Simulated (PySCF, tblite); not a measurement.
Isomers of C6H12P2. Computed values, GFN2-xTB/tblite, gas phase, harmonic and unscaled. The method is semi-empirical: single wavenumbers can be off by several per cent or more. Modes of hydrogen on phosphorus can be 10 to 20 % off. One conformer each.

Electronic energies: PBE0-D3(BJ)/def2-SVP at its own geometries (PySCF, gas phase).

| SMILES | electronic energy, lowest = 0 (kJ/mol) |
| --- | --- |
| C=[P@]1(P)CC=C(C)C1 | 144.8 |
| CC#CP(CC)CP | 149.0 |
| CP(P)C1=CCCC1 | 0.0 |
| C#CP(P)C(C)(C)C | 150.1 |

**Question.** How do GFN2-xTB zero-point energies change the relative energies?

**Answer.** 
| SMILES | ZPE (kJ/mol) | of it from modes above 1550 cm⁻¹ | electronic (kJ/mol) | with ZPE, lowest = 0 (kJ/mol) | lowest mode (cm⁻¹) | rings |
| --- | --- | --- | --- | --- | --- | --- |
| CP(P)C1=CCCC1 | 421.6 | 216.4 | 0.0 | 0.0 | 30 | 1 |
| C=[P@]1(P)CC=C(C)C1 | 408.5 | 215.8 | 144.8 | 131.7 | 40 | 1 |
| CC#CP(CC)CP | 410.5 | 219.5 | 149.0 | 137.9 | 26 | 0 |
| C#CP(P)C(C)(C)C | 413.3 | 222.4 | 150.1 | 141.8 | 45 | 0 |

The zero-point energies span 13.1 kJ/mol, from `C=[P@]1(P)CC=C(C)C1` to `CP(P)C1=CCCC1`. The order is unchanged.

**Question.** And how do the electronic energies of GFN2-xTB itself compare?

**Answer.** `CP(P)C1=CCCC1` 0.0; `C=[P@]1(P)CC=C(C)C1` 162.7; `CC#CP(CC)CP` 184.9; `C#CP(P)C(C)(C)C` 138.6 kJ/mol, lowest = 0. Against the energies above, taken from the same isomer `CP(P)C1=CCCC1`, the largest difference is 35.9 kJ/mol. The two levels were optimised apart and needn't hold the same conformer.

**Question.** What do entropy and thermal enthalpy add at 298.15 K and 1 bar (rigid rotor, harmonic oscillator, one conformer each)?

**Answer.** 
```csv
SMILES,point group,symmetry number,S (J/(mol K)),H − H(0) (kJ/mol),ZPE + H − H(0) − TS (kJ/mol)
CP(P)C1=CCCC1,C1,1,425.9,30.09,324.7
C=[P@]1(P)CC=C(C)C1,C1,1,425.8,31.21,312.7
CC#CP(CC)CP,C1,1,478.0,35.58,303.5
C#CP(P)C(C)(C)C,C1,1,441.6,33.98,315.6
```

Wall-clock times with 20 atoms in the input: PBE0-D3(BJ)/def2-SVP geometry optimisation in PySCF (4 runs), 2 to 2.7 min each. They ran on one thread of Arm Neoverse V1 or Arm Neoverse V2. The times give a sense of scale. The hosts were shared with other jobs.
